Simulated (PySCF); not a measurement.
Cartesian coordinates in Å; atom numbers follow the order of the lines, from 1:
```xyz
13

Ga    0.488    0.664   -1.757
S     0.416    0.634    0.664
C     0.968   -1.060    0.952
C    -1.371    0.498    0.882
H     0.421   -1.747    0.291
H     0.829   -1.314    2.011
H     2.037   -1.079    0.699
H    -1.766   -0.290    0.227
H    -1.597    0.300    1.938
H    -1.788    1.469    0.583
Cl    2.606    0.511   -2.127
Cl   -0.566    2.502   -2.155
Cl   -0.647   -1.141   -2.186
```

Geometry: PBE0-D3(BJ)/def2-SVP; GIAO shifts from PySCF 2.14.0 with density-fitted response routines, gas phase, non-relativistic, averaged over equivalent atoms.

At B3LYP/pcSseg-1 (pcSseg-2 on Ga) (223 basis functions, 2.1 min wall time (99 s CPU) on 1 thread of an Intel Xeon, shared host):
```tsv
atoms	δ (ppm)
Ga1	367.4
S2	-48.8
C3/C4	22.7
H5/H6/H7/H8/H9/H10	2.41
Cl11/Cl12/Cl13	15.6
```

Chemical shifts δ = σref − σ; $^{71}$Ga (σ = 1798.95 ppm) against [Ga(H2O)6]3+; CS2 for $^{33}$S (σ = 485.41 ppm); $^{13}$C (σ = 179.24 ppm), $^{1}$H (σ = 31.38 ppm) against TMS; $^{35}$Cl (σ = 930.46 ppm) against HCl, all at this level.

Estimate the result of repeating the calculation with PBE0/pcSseg-1 (pcSseg-2 on Ga).

## Answers


| atoms | δ at PBE0/pcSseg-1 (pcSseg-2 on Ga) | change |
| --- | --- | --- |
| Ga1 | 355.5 | -11.9 |
| S2 | -69.2 | -20.4 |
| C3/C4 | 21.7 | -1.0 |
| H5/H6/H7/H8/H9/H10 | 2.40 | -0.01 |
| Cl11/Cl12/Cl13 | 7.4 | -8.2 |

Referencing at the same level of theory: [Ga(H2O)6]3+ for $^{71}$Ga (σref 1817.03); $^{33}$S (σref 495.66) vs CS2; $^{13}$C (σref 184.41), $^{1}$H (σref 31.27) vs TMS; HCl for $^{35}$Cl (σref 943.27).

The largest change is at S2 (sulfur bonded to 2 C, Ga). Cost: 223 basis functions, 2.7 min wall time (2.1 min CPU) on 1 thread of an Intel Xeon, shared host.

Relativistic effects, spin–orbit coupling among them, are left out; they matter for Ga and for the light atoms bonded to it. The averaged Cl atoms aren't alike in the static structure (σ from 905 to 935 ppm); the average presumes fast exchange among these sites.
